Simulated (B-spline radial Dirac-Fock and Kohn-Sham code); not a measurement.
Hs¹⁰⁴⁺: scattering cross sections and density moments

System: hassium as Hs¹⁰⁴⁺ in the configuration 1s2 2s2 (predicted ground configuration).

The run's input, task.json:

```json
{"items": [{
  "Z": 108,
  "q": 104,
  "cfg": [[1, 0, 2], [2, 0, 2]],
  "A": 269,
  "rrms": 5.9666,
  "do": ["scatter"],
  "s": [0.0, 0.05, 0.1, 0.15, 0.2, 0.25, 0.3, 0.35, 0.4, 0.45, 0.5, 0.6, 0.7, 0.8, 0.9, 1.0, 1.1, 1.2, 1.4, 1.6, 1.8, 2.0, 2.5, 3.0, 3.5, 4.0, 5.0, 6.0],
  "pz": [0, 0.1, 0.2, 0.3, 0.4, 0.5, 0.6, 0.8, 1.0, 1.2, 1.4, 1.6, 1.8, 2.0, 2.5, 3.0, 4.0, 5.0, 7.0, 10.0, 15.0, 20.0, 30.0, 40.0, 60.0, 100.0],
  "hv_scatter": [8047.8, 10000, 17479.3, 20000, 30000, 50000, 100000, 1000000]
}]}
```

Launch: `python xray_run.py task.json out`

Level of theory: Dirac-Fock orbitals of the configuration average with a finite nucleus; a radial finite-basis atomic code.

| Quantity | Value |
| --- | --- |
| Sum of ⟨r⟩ | 0.1046 bohr |
| Sum of ⟨r²⟩ | 0.004604 bohr² |
| Sum of ⟨1/r⟩ | 433.81 per bohr |
| Langevin diamagnetic susceptibility | -0.00365 × 10⁻⁶ cm³/mol |
| Lamb shielding (α²/3)Σ⟨1/r⟩ | 7700 ppm |

Coherent scattering is the Thomson cross section weighted by f₀², without anomalous dispersion; incoherent scattering is Klein-Nishina weighted by S. The Lamb formula is the non-relativistic shielding expression. Electron correlation is left out. A dash stands where the photon energy is too low for the impulse approximation behind that column.

```
hν (keV)  coherent (b)  incoherent (b)  incoherent per electron (b)
  8.0478         10.61               –                            –
      10         10.59               –                            –
 17.4793         10.47               –                            –
      20         10.41               –                            –
      30         10.14               –                            –
      50         9.359               –                            –
     100         6.949               –                            –
    1000        0.4865          0.7141                        0.179
```

Values without a named source are computed, but for edge energies of neutral atoms, which are taken from tables.
